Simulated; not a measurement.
## Nudged elastic band run: Cl$_{3}$H$_{2}$O$_{2}$Sn

input.yaml

```yaml
crystal:
  periodic: [false, false, false]
  atoms:
    - { symbol: Sn, position_ang: [0.10307, 0.125272, 0.173089] }
    - { symbol: Cl, position_ang: [0.749712, 1.258525, 2.110562] }
    - { symbol: Cl, position_ang: [1.978022, -0.272639, -1.114088] }
    - { symbol: Cl, position_ang: [-1.362833, 1.47638, -0.99674] }
    - { symbol: O, position_ang: [-0.721183, -1.540718, 0.660692] }
    - { symbol: H, position_ang: [-0.959229, -1.652449, 1.57659] }
    - { symbol: O, position_ang: [-1.040002, -1.296948, 3.643803] }
    - { symbol: H, position_ang: [-0.425457, -0.596322, 3.905192] }
magnetization:
  spin_polarized: true
  initial_magnetization: 1
basis:
  gaussian: { orbitals: def2-SVP }
hamiltonian:
  xc: hf
neb:
  order_check: false
  images: 7
  f_tol: 0.05
  max_iterations: 60
  final_atoms:
    - { symbol: Sn, position_ang: [-0.48874153, 0.44208945, 0.28040732] }
    - { symbol: Cl, position_ang: [1.46351871, 0.09618822, 3.94708093] }
    - { symbol: Cl, position_ang: [1.78783965, 0.22859636, -0.27839135] }
    - { symbol: Cl, position_ang: [-1.72390577, 0.33222008, -1.7427665] }
    - { symbol: O, position_ang: [-1.00719644, -1.24553844, 1.16331256] }
    - { symbol: H, position_ang: [-1.54047769, -1.85659817, 0.67486065] }
    - { symbol: O, position_ang: [0.08478003, 0.1959737, 3.0186743] }
    - { symbol: H, position_ang: [-0.25371697, -0.69183021, 2.89592209] }
  initial_path:
    images:
      - { positions_ang: [[0.10307, 0.125272, 0.173089], [0.749712, 1.258525, 2.110562], [1.978022, -0.272639, -1.114088], [-1.362833, 1.47638, -0.99674], [-0.721183, -1.540718, 0.660692], [-0.959229, -1.652449, 1.57659], [-1.040002, -1.296948, 3.643803], [-0.425457, -0.596322, 3.905192]] }
      - { positions_ang: [[0.06580682, 0.06485636, 0.12224358], [0.56299333, 0.9835017, 2.23667698], [2.03491002, -0.21457277, -1.05724055], [-1.35578536, 1.52542319, -0.99738472], [-0.75666798, -1.6143612, 0.37227934], [-1.03658877, -1.80164737, 1.26599733], [-0.77062019, -0.88428593, 3.85649914], [-0.42194788, -0.55781297, 4.16002889]] }
      - { positions_ang: [[0.02854364, 0.00444072, 0.07139817], [0.37627466, 0.70847839, 2.36279196], [2.09179804, -0.15650655, -1.00039311], [-1.34873772, 1.57446637, -0.99802944], [-0.79215295, -1.6880044, 0.08386669], [-1.11394854, -1.95084575, 0.95540466], [-0.50123838, -0.47162386, 4.06919528], [-0.41843875, -0.51930394, 4.41486578]] }
      - { positions_ang: [[-0.00871954, -0.05597492, 0.02055275], [0.18955599, 0.43345509, 2.48890694], [2.14868607, -0.09844032, -0.94354566], [-1.34169008, 1.62350956, -0.99867415], [-0.82763793, -1.76164759, -0.20454597], [-1.19130832, -2.10004412, 0.644812], [-0.23185657, -0.05896179, 4.28189142], [-0.41492963, -0.48079491, 4.66970267]] }
      - { positions_ang: [[-0.04598271, -0.11639056, -0.03029267], [0.00283732, 0.15843178, 2.61502193], [2.20557409, -0.04037409, -0.88669822], [-1.33464244, 1.67255275, -0.99931887], [-0.8631229, -1.83529079, -0.49295862], [-1.26866809, -2.2492425, 0.33421933], [0.03752524, 0.35370028, 4.49458756], [-0.4114205, -0.44228588, 4.92453957]] }
      - { positions_ang: [[-0.15667242, 0.02322945, 0.04738233], [0.36800767, 0.14287089, 2.94803668], [2.10114048, 0.02686852, -0.7346215], [-1.43195827, 1.33746958, -1.18518078], [-0.89914129, -1.6878527, -0.07889083], [-1.33662049, -2.15108142, 0.41937966], [0.04933894, 0.31426864, 4.12560924], [-0.37199462, -0.50467196, 4.4173852]] }
      - { positions_ang: [[-0.26736212, 0.16284945, 0.12505733], [0.73317802, 0.12731, 3.28105143], [1.99670687, 0.09411114, -0.58254479], [-1.5292741, 1.00238641, -1.37104268], [-0.93515967, -1.54041461, 0.33517697], [-1.40457289, -2.05292033, 0.50453999], [0.06115264, 0.27483699, 3.75663093], [-0.33256874, -0.56705804, 3.91023083]] }
      - { positions_ang: [[-0.37805182, 0.30246945, 0.20273233], [1.09834837, 0.11174911, 3.61406618], [1.89227326, 0.16135375, -0.43046807], [-1.62658993, 0.66730324, -1.55690459], [-0.97117806, -1.39297652, 0.74924476], [-1.47252529, -1.95475925, 0.58970032], [0.07296633, 0.23540535, 3.38765261], [-0.29314285, -0.62944412, 3.40307646]] }
      - { positions_ang: [[-0.48874153, 0.44208945, 0.28040732], [1.46351871, 0.09618822, 3.94708093], [1.78783965, 0.22859636, -0.27839135], [-1.72390577, 0.33222008, -1.7427665], [-1.00719644, -1.24553844, 1.16331256], [-1.54047769, -1.85659817, 0.67486065], [0.08478003, 0.1959737, 3.0186743], [-0.25371697, -0.69183021, 2.89592209]] }
```

Command:

```bash
$ dft run input.yaml --threads 4 --pin off --max-ram 5120MiB --backend cpu --events-out ev --progress --plain --runs-dir out
```

Output, in part (warnings, iteration lines):

```
WARN: NEB end point (image 0): max|allowed force component| = 3.746e-1 eV/Å (the criterion of neb.relax_end_points is 1.000e-2). That is over neb.f_tol: it is no minimum, so the barrier can be far off. Relax it first
NEB end point (image 8): max|allowed force component| = 2.815e-2 eV/Å (the criterion of neb.relax_end_points is 1.000e-2)
NEB iter   1: max|band force component| = 4.859e2 eV/Å  barrier→ = 79.7584 eV  barrier← = 77.5294 eV  Δτ_max = 0.1992 Å  (1864 SCF iters)
NEB iter   2: max|band force component| = 1.187e2 eV/Å  barrier→ = 26.8053 eV  barrier← = 24.5763 eV  Δτ_max = 0.2000 Å  (493 SCF iters)
NEB iter   3: max|band force component| = 6.296e1 eV/Å  barrier→ = 15.8738 eV  barrier← = 13.6448 eV  Δτ_max = 0.2000 Å  (503 SCF iters)
NEB iter   4: max|band force component| = 2.830e1 eV/Å  barrier→ = 8.3875 eV  barrier← = 6.1585 eV  Δτ_max = 0.2000 Å  (519 SCF iters)
NEB iter   5: max|band force component| = 1.540e1 eV/Å  barrier→ = 4.8839 eV  barrier← = 2.6549 eV  Δτ_max = 0.1929 Å  (525 SCF iters)
NEB iter   6: max|band force component| = 8.094e0 eV/Å  barrier→ = 3.6430 eV  barrier← = 1.4140 eV  Δτ_max = 0.1040 Å  (552 SCF iters)
NEB iter   7: max|band force component| = 4.021e0 eV/Å  barrier→ = 3.0591 eV  barrier← = 0.8301 eV  Δτ_max = 0.1968 Å  (489 SCF iters)
NEB iter   8: max|band force component| = 3.273e0 eV/Å  barrier→ = 2.7813 eV  barrier← = 0.5523 eV  Δτ_max = 0.1018 Å  (606 SCF iters)
NEB iter   9: max|band force component| = 2.966e0 eV/Å  barrier→ = 2.7081 eV  barrier← = 0.4792 eV  Δτ_max = 0.0504 Å  (560 SCF iters)
NEB iter  10: max|band force component| = 1.924e0 eV/Å  barrier→ = 2.5985 eV  barrier← = 0.3695 eV  Δτ_max = 0.0505 Å  (521 SCF iters)
NEB iter  11: max|band force component| = 9.217e-1 eV/Å  barrier→ = 2.5490 eV  barrier← = 0.3200 eV  Δτ_max = 0.1006 Å  (568 SCF iters)
NEB iter  12: max|band force component| = 7.366e-1 eV/Å  barrier→ = 2.5363 eV  barrier← = 0.3073 eV  Δτ_max = 0.2000 Å  (515 SCF iters)
NEB iter  13: max|band force component| = 2.020e0 eV/Å  barrier→ = 2.5164 eV  barrier← = 0.2874 eV  Δτ_max = 0.1028 Å  (560 SCF iters)
NEB iter  14: max|band force component| = 5.091e-1 eV/Å  barrier→ = 2.5027 eV  barrier← = 0.2737 eV  Δτ_max = 0.2000 Å  (623 SCF iters)
NEB iter  15: max|band force component| = 7.371e-1 eV/Å  barrier→ = 2.5321 eV  barrier← = 0.3031 eV  Δτ_max = 0.1010 Å  (558 SCF iters)
NEB iter  16: max|band force component| = 7.140e-1 eV/Å  barrier→ = 2.8849 eV  barrier← = 0.6559 eV  Δτ_max = 0.1013 Å  (606 SCF iters)
NEB iter  17: max|band force component| = 9.771e-1 eV/Å  barrier→ = 3.0910 eV  barrier← = 0.8620 eV  Δτ_max = 0.0502 Å  (553 SCF iters)
NEB iter  18: max|band force component| = 9.881e-1 eV/Å  barrier→ = 3.1009 eV  barrier← = 0.8719 eV  Δτ_max = 0.1015 Å  (557 SCF iters)
NEB iter  19: max|band force component| = 9.823e-1 eV/Å  barrier→ = 3.0821 eV  barrier← = 0.8531 eV  Δτ_max = 0.2000 Å  (553 SCF iters)
NEB iter  20: max|band force component| = 1.210e0 eV/Å  barrier→ = 3.0651 eV  barrier← = 0.8361 eV  Δτ_max = 0.2000 Å  (662 SCF iters)
NEB iter  21: max|band force component| = 1.961e0 eV/Å  barrier→ = 3.1822 eV  barrier← = 0.9532 eV  Δτ_max = 0.1010 Å  (593 SCF iters)
NEB iter  22: max|band force component| = 1.355e0 eV/Å  barrier→ = 3.0127 eV  barrier← = 0.7837 eV  Δτ_max = 0.2000 Å  (522 SCF iters)
NEB iter  23: max|band force component| = 1.222e0 eV/Å  barrier→ = 2.9264 eV  barrier← = 0.6974 eV  Δτ_max = 0.2000 Å  (598 SCF iters)
NEB iter  24: max|band force component| = 1.223e0 eV/Å  barrier→ = 2.8230 eV  barrier← = 0.5941 eV  Δτ_max = 0.2000 Å  (676 SCF iters)
NEB iter  25: max|band force component| = 1.154e0 eV/Å  barrier→ = 3.2316 eV  barrier← = 1.0026 eV  Δτ_max = 0.2000 Å  (645 SCF iters)
NEB iter  26: max|band force component| = 2.035e0 eV/Å  barrier→ = 3.1861 eV  barrier← = 0.9571 eV  Δτ_max = 0.1014 Å  (601 SCF iters)
NEB iter  27: max|band force component| = 7.906e-1 eV/Å  barrier→ = 2.9073 eV  barrier← = 0.6783 eV  Δτ_max = 0.2000 Å  (601 SCF iters)
NEB iter  28: max|band force component| = 1.137e0 eV/Å  barrier→ = 2.7529 eV  barrier← = 0.5240 eV  Δτ_max = 0.1006 Å  (586 SCF iters)
NEB iter  29: max|band force component| = 8.948e-1 eV/Å  barrier→ = 2.6326 eV  barrier← = 0.4036 eV  Δτ_max = 0.1007 Å  (589 SCF iters)
NEB iter  30: max|band force component| = 2.858e0 eV/Å  barrier→ = 2.5868 eV  barrier← = 0.3579 eV  Δτ_max = 0.0501 Å  (604 SCF iters)
NEB iter  31: max|band force component| = 3.283e0 eV/Å  barrier→ = 2.5691 eV  barrier← = 0.3401 eV  Δτ_max = 0.1000 Å  (578 SCF iters)
NEB iter  32: max|band force component| = 2.897e0 eV/Å  barrier→ = 2.5526 eV  barrier← = 0.3237 eV  Δτ_max = 0.2000 Å  (586 SCF iters)
NEB iter  33: max|band force component| = 2.338e0 eV/Å  barrier→ = 2.5354 eV  barrier← = 0.3064 eV  Δτ_max = 0.2000 Å  (602 SCF iters)
NEB iter  34: max|band force component| = 9.086e-1 eV/Å  barrier→ = 2.5681 eV  barrier← = 0.3391 eV  Δτ_max = 0.2000 Å  (658 SCF iters)
NEB iter  35: max|band force component| = 6.179e-1 eV/Å  barrier→ = 2.5806 eV  barrier← = 0.3516 eV  Δτ_max = 0.2000 Å  (495 SCF iters)
NEB iter  36: max|band force component| = 3.435e0 eV/Å  barrier→ = 2.3923 eV  barrier← = 0.1633 eV  Δτ_max = 0.1013 Å  (545 SCF iters)
NEB iter  37: max|band force component| = 3.173e0 eV/Å  barrier→ = 2.3908 eV  barrier← = 0.1618 eV  Δτ_max = 0.2000 Å  (462 SCF iters)
NEB iter  38: max|band force component| = 4.436e0 eV/Å  barrier→ = 2.4720 eV  barrier← = 0.2430 eV  Δτ_max = 0.1020 Å  (442 SCF iters)
NEB iter  39: max|band force component| = 8.512e-1 eV/Å  barrier→ = 2.5363 eV  barrier← = 0.3073 eV  Δτ_max = 0.2000 Å  (436 SCF iters)
NEB iter  40: max|band force component| = 4.584e-1 eV/Å  barrier→ = 2.6206 eV  barrier← = 0.3916 eV  CI = image 7  Δτ_max = 0.2000 Å  (389 SCF iters)
NEB iter  41: max|band force component| = 4.327e-1 eV/Å  barrier→ = 2.5293 eV  barrier← = 0.3003 eV  CI = image 7  Δτ_max = 0.2000 Å  (403 SCF iters)
NEB iter  42: max|band force component| = 2.963e-1 eV/Å  barrier→ = 2.4375 eV  barrier← = 0.2085 eV  CI = image 7  Δτ_max = 0.2000 Å  (404 SCF iters)
NEB iter  43: max|band force component| = 3.116e-1 eV/Å  barrier→ = 2.4057 eV  barrier← = 0.1767 eV  CI = image 7  Δτ_max = 0.1000 Å  (471 SCF iters)
NEB iter  44: max|band force component| = 2.561e-1 eV/Å  barrier→ = 2.4172 eV  barrier← = 0.1882 eV  CI = image 7  Δτ_max = 0.1003 Å  (429 SCF iters)
NEB iter  45: max|band force component| = 2.679e-1 eV/Å  barrier→ = 2.4174 eV  barrier← = 0.1884 eV  CI = image 7  Δτ_max = 0.1961 Å  (398 SCF iters)
NEB iter  46: max|band force component| = 1.496e0 eV/Å  barrier→ = 2.4284 eV  barrier← = 0.1994 eV  CI = image 5  Δτ_max = 0.2000 Å  (390 SCF iters)
NEB iter  47: max|band force component| = 1.188e0 eV/Å  barrier→ = 2.4489 eV  barrier← = 0.2199 eV  CI = image 5  Δτ_max = 0.2000 Å  (430 SCF iters)
NEB iter  48: max|band force component| = 2.959e-1 eV/Å  barrier→ = 2.3935 eV  barrier← = 0.1645 eV  CI = image 5  Δτ_max = 0.1986 Å  (431 SCF iters)
NEB iter  49: max|band force component| = 2.213e-1 eV/Å  barrier→ = 2.3513 eV  barrier← = 0.1223 eV  CI = image 5  Δτ_max = 0.1001 Å  (388 SCF iters)
NEB iter  50: max|band force component| = 2.183e-1 eV/Å  barrier→ = 2.3453 eV  barrier← = 0.1164 eV  CI = image 5  Δτ_max = 0.1000 Å  (388 SCF iters)
NEB iter  51: max|band force component| = 2.039e-1 eV/Å  barrier→ = 2.3406 eV  barrier← = 0.1117 eV  CI = image 5  Δτ_max = 0.1003 Å  (400 SCF iters)
NEB iter  52: max|band force component| = 1.560e0 eV/Å  barrier→ = 2.3337 eV  barrier← = 0.1047 eV  CI = image 7  Δτ_max = 0.2000 Å  (398 SCF iters)
NEB iter  53: max|band force component| = 5.531e-1 eV/Å  barrier→ = 2.4045 eV  barrier← = 0.1756 eV  CI = image 5  Δτ_max = 0.1994 Å  (458 SCF iters)
NEB iter  54: max|band force component| = 4.202e-1 eV/Å  barrier→ = 2.3628 eV  barrier← = 0.1338 eV  CI = image 5  Δτ_max = 0.1966 Å  (438 SCF iters)
NEB iter  55: max|band force component| = 1.038e0 eV/Å  barrier→ = 2.4077 eV  barrier← = 0.1788 eV  CI = image 5  Δτ_max = 0.1004 Å  (436 SCF iters)
NEB iter  56: max|band force component| = 1.008e0 eV/Å  barrier→ = 2.3891 eV  barrier← = 0.1602 eV  CI = image 5  Δτ_max = 0.2000 Å  (424 SCF iters)
NEB iter  57: max|band force component| = 9.363e-1 eV/Å  barrier→ = 2.3586 eV  barrier← = 0.1296 eV  CI = image 5  Δτ_max = 0.2000 Å  (411 SCF iters)
NEB iter  58: max|band force component| = 8.191e-1 eV/Å  barrier→ = 2.3304 eV  barrier← = 0.1014 eV  CI = image 5  Δτ_max = 0.1992 Å  (411 SCF iters)
NEB iter  59: max|band force component| = 2.799e0 eV/Å  barrier→ = 2.3228 eV  barrier← = 0.0939 eV  CI = image 7  Δτ_max = 0.2000 Å  (397 SCF iters)
NEB iter  60: max|band force component| = 1.470e0 eV/Å  barrier→ = 2.3670 eV  barrier← = 0.1380 eV  CI = image 5  Δτ_max = 0.1979 Å  (451 SCF iters)
Error: NEB band did not converge after 60 iterations: max|band force component| = 1.47e0 eV/Å (threshold 5.0e-2); raise `neb.max_iterations` in a new run, which can start from the last band evaluated (`neb.initial_path`, with `crystal.atoms` and `neb.final_atoms` set to its first and last images), …
```

The run ended unconverged. The band didn't meet its force threshold, so its energies are provisional: the largest band force was still 1.47 eV/Å, and over the last iterations the top moved between 2.32 and 2.37 eV. Neighbouring images lie up to 2.8 Å apart, so the band is torn or far too coarse. The end points aren't both relaxed to the band's threshold either.

Final band (atoms are numbered from 1 in the order of the input):

```tsv
image	path coordinate (Å)	energy (kcal/mol)	Sn1–Cl2 (Å)	Cl2–O7 (Å)
0	0.00	0.0	2.34	3.48
1	2.85	0.5	2.32	4.76
2	5.69	0.3	2.33	3.00
3	8.54	10.7	4.29	3.08
4	11.38	12.0	4.31	3.24
5	14.00	54.6	4.08	1.69
6	16.00	51.5	4.02	1.67
7	18.01	53.6	4.99	1.69
8	19.50	51.4	4.17	1.67
```

The run took 19 min on 4 threads of Arm Neoverse V2 (shared host), peak memory 0.73 GiB.
